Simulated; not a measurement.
Consider the ligand exchange at the Si–C bond: `C[SiH2]C1[SiH2][SiH2]1` + `[SiH3][TeH]` → `C[SiH2][Te][SiH3]` + `C1[SiH2][SiH2]1`.

Isolated molecules relaxed with PBE0-D4/def2-TZVP; ΔE leaves out vibrations. CCSD(T)/CBS adds triple-zeta CCSD(T) − MP2 to the extrapolated MP2 energy (def2 sets, frozen cores). Elements past krypton have def2 core potentials. For Te outer-core shells are correlated without core-valence functions, which leaves a few kJ/mol of doubt a bond. One conformer a species, not always the lowest. Close contacts that the SMILES don't draw, and that count in the energies: H···Si 1.62 Å in `C[SiH2]C1[SiH2][SiH2]1`.

```json
{"species": "`C[SiH2]C1[SiH2][SiH2]1`", "HF/def2-TZVPP energy (Eh)": "-948.36679"}
{"species": "`[SiH3][TeH]`", "HF/def2-TZVPP energy (Eh)": "-558.28442"}
{"species": "`C[SiH2][Te][SiH3]`", "HF/def2-TZVPP energy (Eh)": "-887.47914"}
{"species": "`C1[SiH2][SiH2]1`", "HF/def2-TZVPP energy (Eh)": "-619.21024"}
```

Problem. Work out ΔE.

Solution. ΔE = (-887.47914) + (-619.21024) − (-948.36679) − (-558.28442) = -0.03817 Eh = -24.0 kcal/mol. CCSD(T)/CBS gives -20.5 kcal/mol.

Largest T1 diagnostic among the species: 0.014.

The D4 term adds +1.7 kcal/mol with B3LYP and +0.9 kcal/mol with PBE0; it sums over pairs of atoms, weighted by their polarisabilities, and B3LYP, whose exchange is more repulsive, gets the larger term. From PBE to PBE0 (25 % exact exchange), in def2-TZVPP and without D4, ΔE moves by −1.1 kcal/mol.

B3LYP here is the variant with VWN-RPA as its local correlation; programs differ in this.

Wall-clock times of runs on species here (6 to 15 atoms): PBE0-D4/def2-TZVPP single point (4 runs), 1.9 to 3.6 s each on 2 to 4 threads, plus one NVIDIA H100 GPU for one of the runs; PBE0-D4/def2-TZVP vibrational analysis (3 runs), 53 s to 2.9 min each on 2 to 4 threads. They ran on AMD EPYC 7B13 or AMD EPYC 7R13 (where recorded). Some hosts and some GPUs were shared, and the program was a development build.
